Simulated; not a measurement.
`C=[C]([GeH3])[TeH]` + `BO` → `BO[C](=C)[GeH3]` + H₂Te  (substitution at a C–Te bond)

Program: an electronic-structure code. Geometries: PBE0-D4/def2-TZVP. ΔE: electronic, gas phase. CCSD(T)/CBS adds triple-zeta CCSD(T) − MP2 to the extrapolated MP2 energy (def2 sets, frozen cores). This one scheme is used for every species. Functionals use def2-TZVPP. def2 core potentials past Kr. For Ge, Te outer-core shells are correlated without core-valence functions, which leaves a few kJ/mol of doubt a bond. Scalar relativity is left out up to krypton. One conformer a species, not always the lowest.

| level | ΔE (kJ/mol) |
| --- | --- |
| ωB97X-V | 33.6 |
| ωB97M-V | 35.8 |

(1) What does CCSD(T)/CBS give? (Estimate.)

Largest T1 diagnostic among the species: 0.014.

Results:

(1) The program gave: +49.7 kJ/mol. The listed levels differ from it by -16.1, -13.9 kJ/mol.

In def2-TZVPP, CCSD(T) changes the Hartree–Fock value by +15.0 kJ/mol (the triples alone add +2.6 kJ/mol) and MP2 changes it by +29.5 kJ/mol. The D4 term adds +4.5 kJ/mol with B3LYP and +2.2 kJ/mol with PBE0; it sums over pairs of atoms, weighted by their polarisabilities, and B3LYP, whose exchange is more repulsive, gets the larger term.

B3LYP here is the variant with VWN-RPA as its local correlation; programs differ in this.

CCSD(T)/CBS has its own doubt, a few kJ/mol and more with outer-core shells, so smaller differences from it don't rank the levels.

Wall times of runs on species here (3 to 12 atoms): PBE0-D4/def2-TZVPP single point (4 runs), 0.25 to 4 s each; CCSD(T)/def2-TZVPP single point (4 runs), 0.75 s to 5.1 min each. They ran on 2 to 4 threads of AMD EPYC 9R45 or Arm Neoverse V1 (where recorded). Some hosts were shared, so the times are rough. The program was a development build.
